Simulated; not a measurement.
Values are calculated unless marked as measured or tabulated.
Task: All-electron atom: the fermium ion Fm15+ in [Hg] 5f5. Code: a radial shooting solver on a logarithmic mesh with Libxc functionals. Model: Dirac Kohn-Sham, LDA (Slater exchange, Perdew-Wang correlation), spin-unpolarised, spherical densities, finite nucleus; open shells fill j = l - 1/2 first; Fermi nuclear charge, rms radius 5.89 fm (estimated from 0.836 A^(1/3) + 0.57 fm). Some entries of the table are withheld. Estimate them.

orbital  occ.  eigenvalue (Ry)  <1/r> (bohr^-1)  r(max) (bohr)
1s1/2       2        -10461.03            143.3       0.006928
2s1/2       2        -2036.022            36.99        0.04257
2p1/2       2        -1973.428            37.08        0.02952
2p3/2       4        -1544.190            25.11        0.03956
3s1/2       2        -543.1474            13.31         0.1208
3p1/2       2        -513.7144            13.25         0.1111
3p3/2       4        -412.6714            10.07         0.1308
3d3/2       4              (1)            9.977        0.09982
3d5/2       6              (2)            9.396         0.1049
4s1/2       2        -160.2861            5.720            (3)
4p1/2       2        -146.5305            5.620         0.2625
4p3/2       4        -119.0258            4.526         0.2999
4d3/2       4        -97.20658            4.357         0.2863
4d5/2       6        -92.31561            4.151         0.2966
4f5/2       6        -63.56260            3.917         0.2469
4f7/2       8        -62.19997            3.840         0.2513
5s1/2       2        -52.76315            2.624         0.5423
5p1/2       2        -47.00603            2.520         0.5523
5p3/2       4        -39.62955            2.110         0.6246
5d3/2       4              (4)            1.919            (5)
5d5/2       6              (6)            1.842            (7)
6s1/2       2        -22.61695            1.276          1.060
6p1/2       0        -20.42253            1.206          1.111
5f5/2       5        -19.90747            1.519         0.7579
5f7/2       0        -19.67451            1.495         0.7691
6p3/2       0        -18.32634            1.062          1.238
7s1/2       0        -12.69390           0.7518          1.873

Result: 
(1) 3d3/2 eigenvalue (Ry): -366.0283
(2) 3d5/2 eigenvalue (Ry): -346.5968
(3) 4s1/2 r(max) (bohr): 0.2676
(4) 5d3/2 eigenvalue (Ry): -31.04375
(5) 5d3/2 r(max) (bohr): 0.6567
(6) 5d5/2 eigenvalue (Ry): -29.89268
(7) 5d5/2 r(max) (bohr): 0.6782

Time and hardware: the calculation behind this took 0.2 s of wall time on one thread (processor not recorded).
